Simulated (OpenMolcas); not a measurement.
**How basis sets differ on CH2NOSn (SMILES O=C=[N][SnH2])**

CH2NOSn: 6 atoms, total charge 0, spin state doublet. As SMILES, `O=C=[N][SnH2]`. Geometry: relaxed at PBE0-D4/def2-TZVP.

```xyz
6

O     1.5703   -2.1298    1.2274
C     1.0694   -1.2013    0.7247
N     0.6086   -0.2173    0.2157
Sn   -1.0685    0.5264   -0.6496
H    -0.4746    1.2991   -2.0671
H    -1.6631    1.6590    0.5026
```

Quantity: the dipole moment, in D. The values are calculated.

| level | kind | program | value (D) | CPU time |
| --- | --- | --- | --- | --- |
| UHF/STO-3G | Hartree–Fock | OpenMolcas | 4.05 | 5.8 s |
| UHF/3-21G | Hartree–Fock | OpenMolcas | 4.16 | 7.3 s |
| UHF/def2-SVP (core potential) | Hartree–Fock | OpenMolcas | 3.97 | 13 s |
| ROHF/ANO-R1 (sfX2C, RICD fitting) | Hartree–Fock | OpenMolcas | 3.99 | 17 s |

All-electron rows without a relativistic Hamiltonian named are non-relativistic, while core potentials hold scalar relativity, so basis and relativity change together. The values span 3.97 to 4.16 D. Magnitudes only. Sets without polarisation functions give poor dipoles. Times are those of the runs behind each value, whatever else they computed, on shared processors of several kinds: orders of magnitude only.

Hardware for the timed runs behind this: one thread of AMD EPYC 7R43 (Zen 3) or Intel Xeon 6975P-C (Granite Rapids). The hosts were shared with other jobs.
